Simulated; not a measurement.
One change: `[SiH3][CH2][AlH][Cl]` becomes `[NH2][Al]([Cl])[CH2][SiH3]`.

PBE0-D4/def2-TZVP geometries, multiplicity 1. Each molecule was computed in one conformer, which needn't be the lowest.

| property | `[SiH3][CH2][AlH][Cl]` |
| --- | --- |
| HOMO energy (PBE0/def2-TZVPP) / eV | -8.22 |
| LUMO energy (PBE/def2-TZVPP) / eV | -2.08 |
| LUMO energy (PBE0/def2-TZVPP) / eV | -1.32 |
| size of the dipole moment (B3LYP/def2-TZVPP) / D | 1.80 |
| HOMO energy (ωB97M-V/def2-TZVPP) / eV | -10.38 |
| HOMO–LUMO gap (B3LYP/def2-TZVPP) / eV | 6.49 |

What does the change do to each property? (Estimate.)

The program gave:
```json
{"property": "HOMO energy (PBE0/def2-TZVPP) / eV", "`[NH2][Al]([Cl])[CH2][SiH3]`": "-7.70", "shift": "0.52"}
{"property": "LUMO energy (PBE/def2-TZVPP) / eV", "`[NH2][Al]([Cl])[CH2][SiH3]`": "-1.06", "shift": "1.02"}
{"property": "LUMO energy (PBE0/def2-TZVPP) / eV", "`[NH2][Al]([Cl])[CH2][SiH3]`": "-0.26", "shift": "1.06"}
{"property": "size of the dipole moment (B3LYP/def2-TZVPP) / D", "`[NH2][Al]([Cl])[CH2][SiH3]`": "1.66", "shift": "-0.14"}
{"property": "HOMO energy (ωB97M-V/def2-TZVPP) / eV", "`[NH2][Al]([Cl])[CH2][SiH3]`": "-10.10", "shift": "0.28"}
{"property": "HOMO–LUMO gap (B3LYP/def2-TZVPP) / eV", "`[NH2][Al]([Cl])[CH2][SiH3]`": "6.93", "shift": "0.44"}
```

With PBE0 the HOMO rises by 0.52 eV and the LUMO rises by 1.06 eV, so the gap widens by about 0.54 eV. PBE moves the HOMO by 0.66 eV and ωB97M-V by 0.28 eV. Dipoles are sizes alone; their direction can turn.

B3LYP here is the variant with VWN-RPA as its local correlation; programs differ in this.

Positive LUMOs are unbound, so they and the gaps depend on the basis.

Wall-clock times of runs on species here (10 to 12 atoms): PBE0-D4/def2-TZVPP single point (2 runs), 4.8 to 8.5 s each on 2 to 4 threads; B97M-V/def2-TZVPP single point, 16 s on 2 threads; wB97M-V/def2-TZVPP single point (2 runs), 18 to 27 s each on 2 to 4 threads; PBE0-D4/def2-TZVP relaxation (2 runs), 37 s to 1.9 min each on 2 to 4 threads; PBE0-D4/def2-TZVP vibrational analysis, 5.2 min on 2 threads. They ran on Arm Neoverse V1 or Intel Xeon Platinum 8259CL. The hosts were shared with other jobs. The program was a development build.
